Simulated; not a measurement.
The structure below was handed to an optimiser as a first guess. C2H4OSi (intended: SMILES OC1=C[SiH2]1), positions of O1 and C3 exchanged; pre-relaxed with PBE0/def2-TZVP. The geometry shown is the pre-relaxed one.

```xyz
8

O     -0.6368     1.6641     0.4262
C      0.8874    -0.6208    -0.0271
C      1.9701    -1.1496     0.0160
Si    -0.7727     0.1193    -0.1171
H      2.9303    -1.6111     0.0568
H     -1.4304     2.2003     0.4445
H     -1.2455     0.0744    -1.5247
H     -1.7022    -0.6766     0.7252
```
Charge 0, spin multiplicity 1.

Level of theory: frozen-core MP2/def2-TZVP, restricted as run.

After 5 energy evaluations the energy has fallen by 1.52 kJ/mol and it keeps the bonding that the shown geometry already has (SMILES C#C[SiH2]O), which is not the intended one. The end point (Cs): minimum.

Final geometry:
```xyz
8

O     -0.6311     1.6639     0.4273
C      0.8806    -0.6262    -0.0304
C      1.9819    -1.1544     0.0168
Si    -0.7816     0.1153    -0.1202
H      2.9458    -1.6077     0.0611
H     -1.4291     2.2018     0.4451
H     -1.2561     0.0772    -1.5187
H     -1.7102    -0.6698     0.7187
```

The intended structure (SMILES OC1=C[SiH2]1) lies 188.2 kJ/mol higher at this level. Bonds are judged by distance (1.2 times the sum of covalent radii, 1.32 for bridging hydrogen, 1.5 where pieces are held stiffly; atoms across a flat four-ring of two O, N, S or halogen bridges, and doubly bridged s-block atoms, are not joined).
